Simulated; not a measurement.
Reaction (cleavage of the Si–B bond): `C[Si](C)(F)BF` + NH₃ → `C[Si](C)(N)F` + `BF`

Program: an electronic-structure code. Geometries: PBE0-D4/def2-TZVP. ΔE: electronic, gas phase. CCSD(T)/CBS adds triple-zeta CCSD(T) − MP2 to the extrapolated MP2 energy (def2 sets, frozen cores). This one scheme is used for every species. One conformer a species, not always the lowest.

```json
{"species": "`C[Si](C)(F)BF`", "SCS-MP2/def2-QZVPP energy (Eh)": "-593.75830"}
{"species": "NH₃", "SCS-MP2/def2-QZVPP energy (Eh)": "-56.47914"}
{"species": "`C[Si](C)(N)F`", "SCS-MP2/def2-QZVPP energy (Eh)": "-524.50672"}
{"species": "`BF`", "SCS-MP2/def2-QZVPP energy (Eh)": "-125.77464"}
```

(1) Work out ΔE.

Largest T1 diagnostic among the species: 0.013.

Results:

(1) ΔE = (-524.50672) + (-125.77464) − (-593.75830) − (-56.47914) = -0.04392 Eh = -1.20 eV. CCSD(T)/CBS gives -1.12 eV.

From PBE to PBE0 (25 % exact exchange), in def2-TZVPP and without D4, ΔE moves by −0.08 eV. In def2-TZVPP, CCSD(T) changes the Hartree–Fock value by +0.14 eV (the triples alone add +0.02 eV) and MP2 changes it by +0.06 eV.

Wall times of runs on species here: CCSD(T)/def2-TZVPP single point (4 runs), 0.8 s to 4.9 min each. They ran on 2 to 4 threads of AMD EPYC 7R13 or Intel Xeon at 2.8 GHz (where recorded), plus one NVIDIA H100 GPU for one of the runs. Some shared hosts and GPUs; development build.
